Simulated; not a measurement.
Consider the formal hydrolysis of a C–N bond: `N/C=N/[SiH3]` + H₂O → `O/C=N/[SiH3]` + NH₃.

Calculated with an electronic-structure code (gas phase, PBE0-D4/def2-TZVP geometries, no zero-point term in ΔE). CBS: MP2 limit from def2 TZ/QZ plus the TZ coupled-cluster correction, frozen cores. This one scheme is used for every species. Double bonds are as drawn, so ΔE can hold a change between cis and trans. One conformer a species, not always the lowest.

```csv
species,MP2/def2-QZVPP energy (Eh)
`N/C=N/[SiH3]`,-440.04388
H₂O,-76.34932
`O/C=N/[SiH3]`,-459.91346
NH₃,-56.47584
```

Work out ΔE.

ΔE = (-459.91346) + (-56.47584) − (-440.04388) − (-76.34932) = 0.00390 Eh = +10.2 kJ/mol. CCSD(T)/CBS gives +7.3 kJ/mol.

Largest T1 diagnostic among the species: 0.014.

At CCSD(T), def2-SVP lies −10.2 kJ/mol from the extrapolated value and def2-TZVPP −4.6 kJ/mol. Leaving LDA and LC-ωPBE aside and taking each functional with its dispersion term where it has one, the values, not all of them listed here, spread over 6.0 kJ/mol, from B97M-V to PBE0-D4. LDA lies +5.1 kJ/mol from PBE without D4.

Wall times of runs on species here: PBE0-D4/def2-TZVP vibrational analysis (4 runs), 0.8 s to 2.1 min each. They ran on 2 threads of various AMD EPYC, Arm Neoverse and Intel Xeon processors (where recorded). Some shared hosts; development build.
